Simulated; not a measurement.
(Cl)3Ti-S-SiH3 (TiSiH3SCl3). Charge 0, multiplicity 1. Geometry relaxed at PBE-D4/def2-SVP.

```csv
atom,x (Å),y (Å),z (Å)
Ti1,0.694,1.447,0.187
Cl2,0.518,1.361,2.364
Cl3,2.349,0.178,-0.476
Cl4,0.903,3.496,-0.504
S5,-1.191,0.663,-0.766
Si6,-0.855,-1.441,-0.280
H7,-2.219,-2.053,-0.148
H8,-0.085,-2.084,-1.394
H9,-0.112,-1.567,1.018
```

Q: Estimate the harmonic wavenumbers at RKS PBE-D4/def2-SVP (unscaled). Is this a minimum?

A: 48, 83, 99, 107, 112, 125, 130, 159, 359, 448, 471, 481, 494, 588, 596, 873, 892, 902, 2173, 2190, 2195 cm⁻¹. Yes, no mode is imaginary beyond noise. Zero-point energy 80.9 kJ/mol. It took 64 s on 4 threads of Arm Neoverse V2 on a shared host.
